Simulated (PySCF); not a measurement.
**How methods differ on the electron affinity of Po**

Po⁻ [Xe] 4f14 5d10 6s2 6p5 (2P) → Po [Xe] 4f14 5d10 6s2 6p4 (3P), as a difference of total energies. All numbers are calculated (PySCF 2.14, a scalar-relativistic core potential, in aug-cc-pVQZ-PP with ECP60MDF (7s7p5d3f2g, 92 functions)). Correlated levels: valence: 5s2 5p6 5d10 frozen. The calculations carry no spin-orbit coupling.

```csv
method,electron affinity (eV)
UHF,0.916
LDA,2.224
PBE,1.963
PBE0,1.899
r2SCAN,1.877
BLYP,1.941
TPSS,1.932
PW91,2.015
B2PLYP,1.898
MP2 (valence),1.778
SCS-MP2 (valence),1.793
```

Problem. How much does correlation contribute at MP2 (valence)?

Solution. 1.778 − (0.916) = 0.862 eV, measured against UHF.

Spin-orbit coupling is strong in these open shells (close to jj coupling). The scalar numbers leave it out and a first-order estimate fails, so it can dominate the gap to the real levels.

In the anion the highest occupied orbital energy is positive at LDA, PBE, r2SCAN, BLYP, TPSS, PW91, a self-interaction effect; the basis confines that electron, and the energy difference can still be sensible.
